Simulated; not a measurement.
A set of 12 reactions (redistribution), with CCSD(T)/CBS values in kJ/mol:

```tsv
reaction	ΔE
`[GaH2][BH][SiH2]I` + `[SiH3]CS` → `[SiH3][BH][GaH2]` + `SC[SiH2]I`	14.7
`C#[C][Sn]([Cl])([Cl])[C]#C` + `[OH][GeH3]` → `C#[C][SnH]([Cl])[Cl]` + `C#[C][GeH2][OH]`	-5.1
`[NH2][InH][CH2][SeH]` + `[OH][Al]([F])[Br]` → `[NH2][InH][Br]` + `[OH][Al]([F])[CH2][SeH]`	-15.2
`C[O][Ga]([OH])[O]C` + `CO[SiH2][NH][GeH3]` → `C[O][Ga]([O]C)[O]C` + `O[SiH2][NH][GeH3]`	5.2
`C[O][W](=[O])(=[O])[Cl]` + `C[N](C)[V](=[NH])([NH2])[NH2]` → `C[O][W](=[O])(=[O])[N](C)C` + `[NH]=[V]([NH2])([NH2])[Cl]`	-30.8
`COB[O][GaH2]` + `BCCl` → `COBCl` + `BC[O][GaH2]`	93.9
`[F][Al]([F])[N]([SiH3])[SiH3]` + `[NH2][Sn][O][SiH3]` → `[F][Al]([F])[O][SiH3]` + `[NH2][Sn][N]([SiH3])[SiH3]`	-26.2
`O[Si](F)(S)S` + `[NH2][GeH]1[O][AlH]1` → `N[Si](O)(S)S` + `[F][GeH]1[O][AlH]1`	29.3
`[CH3][Al]([SiH3])[SH]` + `[BH2][AlH][OH]` → `[BH2][AlH][SiH3]` + `[CH3][Al]([OH])[SH]`	0.7
`F[SiH](S)[GaH2]` + `COBO[SiH3]` → `COB[O][GaH2]` + `F[SiH]([SiH3])S`	12.6
`C[O][W](=[O])(=[O])[Cl]` + `[NH2][In]([Cl])[Cl]` → `C[O][W]([NH2])(=[O])=[O]` + `[Cl][In]([Cl])[Cl]`	-34.4
`O[Si](F)(S)S` + `CB(C)O` → `O[Si](O)(F)S` + `CB(C)S`	-2.3
```

Program: an electronic-structure code. Geometries: PBE0-D4/def2-TZVP. ΔE: electronic, gas phase. CCSD(T)/CBS adds triple-zeta CCSD(T) − MP2 to the extrapolated MP2 energy (def2 sets, frozen cores). DFT in def2-TZVPP. def2 core potentials past Kr. For Br, Ga, Ge, I, In, Se, Sn, V, W outer-core shells are correlated without core-valence functions, which leaves a few kJ/mol of doubt a bond. Scalar relativity is left out up to krypton. One conformer a species, not always the lowest. Close contacts that the SMILES don't draw, and that count in the energies: I···B 2.59 Å in `[GaH2][BH][SiH2]I`; Se···Al 2.74 Å in `[OH][Al]([F])[CH2][SeH]`; Ga···O 2.19 Å in `COB[O][GaH2]`.

Task: Give the mean, mean absolute and largest difference (level minus CCSD(T)/CBS, kJ/mol) for: PBE-D4, PBE0-D4, ωB97X-V, ωB97M-V, B2PLYP, PBE, PBE0, HF/def2-TZVPP, SCS-MP2/def2-TZVPP, CCSD/def2-TZVPP, HF/def2-QZVPP, SCS-MP2/def2-QZVPP, HF/CBS(def2), MP2/CBS(def2). (An estimate is asked.)

Result: The calculation gave: 
```csv
level,mean,mean absolute,largest
PBE-D4,-2.2,6.3,-16.8
PBE0-D4,-2.7,4.9,-9.4
ωB97X-V,-3.1,5.1,-9.1
ωB97M-V,-1.8,4.4,-7.5
B2PLYP,-1.6,3.4,-8.0
PBE,-2.2,6.5,-18.4
PBE0,-2.8,5.2,-10.1
HF/def2-TZVPP,-6.2,10.5,-37.8
SCS-MP2/def2-TZVPP,-0.5,3.3,-15.0
CCSD/def2-TZVPP,-2.2,2.6,-8.1
HF/def2-QZVPP,-5.9,10.5,-37.9
SCS-MP2/def2-QZVPP,0.1,3.2,-12.7
HF/CBS(def2),-5.8,10.5,-38.0
MP2/CBS(def2),1.5,4.1,14.2
```

The largest T1 diagnostic in the set is 0.031, for `[NH]=[V]([NH2])([NH2])[Cl]` (customary mark 0.02).

CCSD(T)/CBS is a level of theory with its own doubt, and the functionals carry their triple-zeta basis error, so these figures describe this set and don't rank the functionals.

Wall-clock times of runs on species here (4 to 18 atoms): PBE-D4/def2-TZVPP single point (45 runs), 0.4 to 9 s each on 2 to 4 threads, plus one NVIDIA H100 GPU for 5 of the runs; B97M-V/def2-TZVPP single point (42 runs), 1.1 to 17 s each on 2 to 4 threads, plus one NVIDIA H100 GPU for 3 of the runs; MP2/def2-QZVPP single point (43 runs), 6.5 to 34 s each on 2 to 4 threads, plus one NVIDIA H100 GPU for 5 of the runs; PBE0-D4/def2-TZVP vibrational analysis (40 runs), 11 s to 4.2 min each on 2 to 4 threads, plus one NVIDIA H100 GPU for one of the runs. They ran on various AMD EPYC, Arm Neoverse and Intel Xeon processors (where recorded). Some hosts and some GPUs were shared, so the times are rough. The program was a development build.
